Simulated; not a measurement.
## A basis-limit estimate, worked out

An elementary step of CH10N2Si, closed shell (CH₈N₂Si ([CH3][NH][SiH2][NH2]) + H₂ → SiNH₅ ([NH2][SiH3]) + CH₅N ([CH3][NH2]); bonds formed: Si1–H8, N2–H7; bonds broken: Si1–N2, H7–H8). “Start” is the structure reached by relaxing down from the saddle towards the reactants; PBE0-D4/def2-TZVP structures. The saddle:

```xyz
14
angstrom
Si 0.2726 0.3879 1.0607
N 0.6078 -0.6016 -0.5042
C -0.0963 -0.2054 -1.7148
H 0.2299 1.8354 0.7434
H 0.8464 -0.3285 2.2250
N -1.4262 0.1351 1.3466
H 1.6522 -0.1044 -0.2327
H 2.1054 0.6024 0.5866
H 0.5749 -1.6027 -0.3482
H -1.1796 -0.2760 -1.5752
H 0.2005 -0.8241 -2.5633
H 0.1548 0.8314 -1.9463
H -2.1360 0.7786 1.0423
H -1.8062 -0.6284 1.8802
```

Program: an electronic-structure code. Basis: def2-TZVPP and def2-QZVPP. Cores are frozen in the correlated methods.

Energies in eV:

| quantity | saddle | start |
| --- | --- | --- |
| Hartree–Fock, triple zeta (X = 3) | -12014.34928 | -12016.99453 |
| Hartree–Fock, quadruple zeta (X = 4) | -12014.82331 | -12017.47677 |
| MP2 correlation, X = 3 | -21.38671 | -20.88908 |
| MP2 correlation, X = 4 | -22.83952 | -22.33380 |
| CCSD(T) correlation, X = 3 | -23.55213 | -23.04528 |

**Question.** Work out the barrier at the basis limit: extrapolate Hartree–Fock as E(X) = E∞ + A exp(−7.88 √X) and the MP2 correlation as E(X) = E∞ + B X^−2.97 (the exponents that Neese and Valeev fitted for def2-TZVPP and QZVPP), then add CCSD(T) − MP2 in triple zeta.

**Answer.** Each step is linear, so take the differences first (saddle − start): Hartree–Fock 2.64525 (X = 3) and 2.65346 (X = 4); MP2 correlation -0.49763 and -0.50572; CCSD(T) correlation -0.50685.
Two points give E∞ = E(4) + w [E(4) − E(3)], with w = 1/(exp(7.88 (2 − √3)) − 1) = 0.1377 for Hartree–Fock and w = 1/((4/3)^2.97 − 1) = 0.7407 for the correlation.
Hartree–Fock: 2.65346 + 0.1377 × 0.00821 = 2.6546 eV.
MP2 correlation: -0.50572 + 0.7407 × (-0.00809) = -0.5117 eV.
CCSD(T) − MP2: -0.50685 − (-0.49763) = -0.0092 eV.
Sum: 2.6546 + (-0.5117) + (-0.0092) = 2.1337 eV, or 49.20 kcal/mol. Plain CCSD(T) in triple zeta gives 2.1384 eV, so the larger basis shifts the result by -0.0047 eV.

No T1 diagnostic of these runs exceeds 0.011.

Labels in which every atom is bracketed show which atoms are joined, not bond orders.

For scale, one of the runs: CCSD(T)/def2-TZVPP, 275 basis functions, launched by `dft run in.yaml --threads 8 --pin off --events-out ev --progress --plain --max-ram 19148MiB`. Hardware: 8 CPU threads of an Arm Neoverse V2, shared host. Wall time 82 s; peak host memory 7.6 GiB.
